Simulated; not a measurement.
Reactions of `CCS`.

Isolated molecules relaxed with PBE0-D4/def2-TZVP; ΔE leaves out vibrations. CBS: MP2 limit from def2 TZ/QZ plus the TZ coupled-cluster correction, frozen cores. This one scheme is used for every species. Elements past krypton have def2 core potentials. For Sb outer-core shells are correlated without core-valence functions, which leaves a few kJ/mol of doubt a bond. Each species was taken in one conformer, which may not be the lowest.

Order these by ΔE at CCSD(T)/CBS, lowest first. (Estimate.)
A. `CCS` + `C[Si](O)(F)Cl` → `CCO[Si](C)(F)Cl` + H₂S
B. `CCS` + `C=CS` → `C=CSCC` + H₂S
C. `CCS` + `N[SiH](O)O` → `CO[SiH](N)O` + CH₃SH
D. `CCS` + `[NH2][Al]([Cl])[Cl]` → `C[NH][Al]([Cl])[Cl]` + CH₃SH
E. `CCS` + `[SiH3][SbH2]` → `SC[SiH2][SbH2]` + CH₄

E (-0.46 eV), B (-0.16 eV), A (+0.33 eV), D (+0.49 eV), C (+0.65 eV).

Largest T1 diagnostic: 0.014, for `[SiH3][SbH2]`.

Wall-clock times of runs on species here: PBE0-D4/def2-TZVP vibrational analysis (11 runs), 1.7 s to 2.9 min each. They ran on 2 to 4 threads of various AMD EPYC, Arm Neoverse and Intel Xeon processors (where recorded). Some shared hosts; development build.
